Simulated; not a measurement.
Reactions of AlH5OS2Si, SMILES `[SiH3][O][Al]([SH])[SH]`.

Computed with an electronic-structure code on PBE0-D4/def2-TZVP structures; ΔE is electronic, products minus reactants. CBS: MP2 limit from def2 TZ/QZ plus the TZ coupled-cluster correction, frozen cores. This one scheme is used for every species. Functionals use def2-TZVPP. Open shells (•) are unrestricted, without spin–orbit coupling. For Mg outer-core shells are correlated without core-valence functions, which leaves a few kJ/mol of doubt a bond. One conformer a species, not always the lowest.

```
                                                                               reaction  HF/CBS(def2) (kJ/mol)  B2PLYP (kJ/mol)  PBE-D4 (kJ/mol)  revPBE-D4 (kJ/mol)  CCSD(T)/CBS(def2) (kJ/mol)
`[SiH3][O][Al]([SH])[SH]` + `C[O][Mg][OH]` → `C[O][Mg][O][SiH3]` + `[OH][Al]([SH])[SH]`                    -11              -12              -12                 -13                         -15
                      `[SiH3][O][Al]([SH])[SH]` + H₂O → `[OH][Al]([SH])[O][SiH3]` + H₂S                    -34              -29              -15                 -14                         -20
                       `[SiH3][O][Al]([SH])[SH]` + H–F → `[F][Al]([SH])[O][SiH3]` + H₂S                    -89              -78              -61                 -59                         -68
                      `[SiH3][O][Al]([SH])[SH]` + NH₃ → `[NH2][Al]([SH])[SH]` + silanol                     80               72               66                  66                          72
                     `[SiH3][O][Al]([SH])[SH]` + NH₃ → `[NH2][Al]([SH])[O][SiH3]` + H₂S                     16               19               28                  28                          23
                       `[SiH3][O][Al]([SH])[SH]` + H₂O → `[OH][Al]([SH])[SH]` + silanol                     31               24               22                  22                          29
                      `[SiH3][O][Al]([SH])[SH]` + HCl → `[SiH3][O][Al]([SH])[Cl]` + H₂S                    -62              -52              -44                 -44                         -50
                       `[SiH3][O][Al]([SH])[SH]` + H₂S → `[SH][Al]([SH])[SH]` + silanol                     65               52               35                  35                          48
                            `[SiH3][O][Al]([SH])[SH]` → `[OH][Al]([SH])[SH]` + `[SiH2]`                    353              345              334                 328                         346
                             `[SiH3][O][Al]([SH])[SH]` → `[SiH3][O][Al][SH]`• + `[SH]`•                    295              389              393                 381                         410
```

Largest T1 diagnostic: 0.014, for `[SiH3][O][Al][SH]`•.

Wall times of runs on species here (2 to 11 atoms): revPBE-D4/def2-TZVPP single point (19 runs), 0.15 to 2.8 s each on 2 to 4 threads; PBE-D4/def2-TZVPP single point (19 runs), 0.2 to 3.7 s each on 2 to 4 threads; PBE0-D4/def2-TZVPP single point (19 runs), 0.15 to 4.3 s each on 2 to 4 threads; CCSD(T)/def2-TZVPP single point (19 runs), 0.25 s to 4 min each on 2 to 4 threads, plus one NVIDIA H100 GPU for 2 of the runs; PBE0-D4/def2-TZVP relaxation (19 runs), 0.6 to 97 s each on 2 to 4 threads; PBE0-D4/def2-TZVP vibrational analysis (19 runs), 0.8 s to 2.8 min each on 2 to 4 threads. They ran on various AMD EPYC, Arm Neoverse and Intel Xeon processors (where recorded). Some hosts and some GPUs were shared with other jobs. The program was a development build.
